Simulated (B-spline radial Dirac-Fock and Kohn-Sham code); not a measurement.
## Magnetic form factor of the 3d shell of Hs⁸²⁺

System: the Hs⁸²⁺ ion in the configuration [Ar] 3d8 (predicted ground configuration).

Input file task.json (cfg lists n, l and occupation; rrms is the nuclear radius in fm):

```json
{"items": [{
  "Z": 108,
  "q": 82,
  "cfg": [[1, 0, 2], [2, 0, 2], [2, 1, 6], [3, 0, 2], [3, 1, 6], [3, 2, 8]],
  "A": 269,
  "rrms": 5.9666,
  "do": ["scatter"],
  "s": [0.0, 0.05, 0.07, 0.09, 0.11, 0.14, 0.18, 0.22, 0.28, 0.36, 0.45, 0.58, 0.73, 0.93, 1.18, 1.49, 1.89, 2.4, 3.04, 3.86, 4.9, 6.22, 7.88],
  "pz": [0, 0.1, 0.2, 0.3, 0.4, 0.5, 0.6, 0.8, 1.0, 1.2, 1.4, 1.6, 1.8, 2.0, 2.5, 3.0, 4.0, 5.0, 7.0, 10.0, 15.0, 20.0, 30.0, 40.0, 60.0, 100.0],
  "hv_scatter": [1000, 5000, 8047.8, 10000, 30000, 50000, 500000, 1000000]
}]}
```

Command: `python xray_run.py task.json out`

Level of theory: Dirac-Fock densities; an atomic code on a B-spline grid. ⟨j_K⟩ is the integral of the 3d radial density with the spherical Bessel function j_K(4πsr), s = sin θ/λ.

```
s (Å⁻¹)    ⟨j0⟩    ⟨j2⟩    ⟨j4⟩
      0  1.0000  0.0000  0.0000
   0.05  0.9997  0.0001  0.0000
   0.07  0.9995  0.0002  0.0000
   0.09  0.9992  0.0003  0.0000
   0.11  0.9988  0.0005  0.0000
   0.14  0.9980  0.0008  0.0000
   0.18  0.9968  0.0013  0.0000
   0.22  0.9952  0.0019  0.0000
   0.28  0.9922  0.0031  0.0000
   0.36  0.9871  0.0051  0.0000
   0.45  0.9799  0.0080  0.0000
   0.58  0.9669  0.0131  0.0001
   0.73  0.9481  0.0205  0.0002
   0.93  0.9171  0.0325  0.0005
   1.18  0.8700  0.0505  0.0011
   1.49  0.8009  0.0759  0.0027
```

Radial moments of the shell: ⟨r²⟩ = 0.01358, ⟨r⁴⟩ = 0.0003108, ⟨r⁶⟩ = 1.075e-05 in powers of bohr.

Values without a named source are computed, but for edge energies of neutral atoms, which are taken from tables.
